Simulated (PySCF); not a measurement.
Electric field gradients and quadrupole coupling constants

Compound: C6H13O2P.
Numbering: `[CH3:1][O:2][C:3](=[O:4])[P:5]([CH3:6])[CH:7]([CH3:8])[CH3:9]` (hydrogens: H10, H11, H12 on C1; H13, H14, H15 on C6; H16 on C7; H17, H18, H19 on C8; H20, H21, H22 on C9)

Geometry (GFN2-xTB, Å), atoms numbered from 1 in this order:
```xyz
22
C6H13O2P angstrom
C      3.521    0.686   -0.564
O      2.365    0.443    0.230
C      1.202    0.875   -0.258
O      1.067    1.437   -1.313
P     -0.124    0.632    1.000
C      0.306   -1.085    1.542
C     -1.534    0.367   -0.211
C     -1.394   -0.864   -1.099
C     -2.857    0.351    0.549
H      4.361    0.262   -0.020
H      3.658    1.760   -0.709
H      3.415    0.210   -1.541
H      0.559   -1.733    0.706
H      1.155   -1.020    2.218
H     -0.542   -1.494    2.088
H     -1.496    1.262   -0.845
H     -0.441   -0.860   -1.626
H     -1.478   -1.781   -0.519
H     -2.188   -0.865   -1.844
H     -3.693    0.314   -0.146
H     -2.955    1.244    1.162
H     -2.916   -0.520    1.200
```

Field gradients from the PBE0/pcSseg-1 density (PySCF, non-relativistic), principal values in atomic units, ordered |Vxx| ≤ |Vyy| ≤ |Vzz|:

| atom | Vxx | Vyy | Vzz |
| --- | --- | --- | --- |
| O2 | -0.5452 | -1.1820 | 1.7271 |
| O4 | 0.6253 | 0.8732 | -1.4985 |

Task: Find the asymmetry η = (Vxx − Vyy)/Vzz and the couplings χ = eQV/h (234.96 MHz × Q in barn × V in au), with Q(17O) = −0.0256 b.

Result: 
| atom | environment | nucleus | η | χzz (MHz) | χxx (MHz) | χyy (MHz) |
| --- | --- | --- | --- | --- | --- | --- |
| O2 | oxygen singly bound to a carbonyl carbon | 17O | 0.37 | -10.39 | 3.28 | 7.11 |
| O4 | carbonyl oxygen | 17O | 0.17 | 9.01 | -3.76 | -5.25 |

The tensor is traceless: Vxx + Vyy + Vzz = 0.

Task: What is Vzz at O4 in SI units (1 au = 9.71736 × 10²¹ V/m²)?

Result: -1.4985 au = -14.562 × 10²¹ V/m².

Task: What couplings would deuterons (Q(2H) = 0.00286 b) have in place of the hydrogens, at this geometry?

Result: 
```json
{"atom": "H10", "bonded to": "C1", "bond length (Å)": "1.087", "Vzz (au)": "0.3069", "η": "0.07", "χzz (kHz)": "206"}
{"atom": "H11", "bonded to": "C1", "bond length (Å)": "1.092", "Vzz (au)": "0.2963", "η": "0.10", "χzz (kHz)": "199"}
{"atom": "H12", "bonded to": "C1", "bond length (Å)": "1.092", "Vzz (au)": "0.2961", "η": "0.10", "χzz (kHz)": "199"}
{"atom": "H13", "bonded to": "C6", "bond length (Å)": "1.087", "Vzz (au)": "0.3160", "η": "0.01", "χzz (kHz)": "212"}
{"atom": "H14", "bonded to": "C6", "bond length (Å)": "1.088", "Vzz (au)": "0.3159", "η": "0.02", "χzz (kHz)": "212"}
{"atom": "H15", "bonded to": "C6", "bond length (Å)": "1.089", "Vzz (au)": "0.3165", "η": "0.02", "χzz (kHz)": "213"}
{"atom": "H16", "bonded to": "C7", "bond length (Å)": "1.097", "Vzz (au)": "0.2893", "η": "0.03", "χzz (kHz)": "194"}
{"atom": "H17", "bonded to": "C8", "bond length (Å)": "1.088", "Vzz (au)": "0.3121", "η": "0.03", "χzz (kHz)": "210"}
{"atom": "H18", "bonded to": "C8", "bond length (Å)": "1.088", "Vzz (au)": "0.3138", "η": "0.02", "χzz (kHz)": "211"}
{"atom": "H19", "bonded to": "C8", "bond length (Å)": "1.089", "Vzz (au)": "0.3135", "η": "0.02", "χzz (kHz)": "211"}
{"atom": "H20", "bonded to": "C9", "bond length (Å)": "1.088", "Vzz (au)": "0.3144", "η": "0.02", "χzz (kHz)": "211"}
{"atom": "H21", "bonded to": "C9", "bond length (Å)": "1.088", "Vzz (au)": "0.3131", "η": "0.02", "χzz (kHz)": "210"}
{"atom": "H22", "bonded to": "C9", "bond length (Å)": "1.089", "Vzz (au)": "0.3129", "η": "0.03", "χzz (kHz)": "210"}
```

The structure is a single GFN2-xTB conformer in the gas phase; no vibrational or solvent corrections. GFN2-xTB bond lengths can be off by several hundredths of an ångström, more for odd bonds, and the gradients follow them. These gradients aren't converged with respect to the basis.

The PBE0/pcSseg-1 NMR shielding run behind this (22 atoms in its input) needed 70 s of wall time on one thread (processor not recorded).
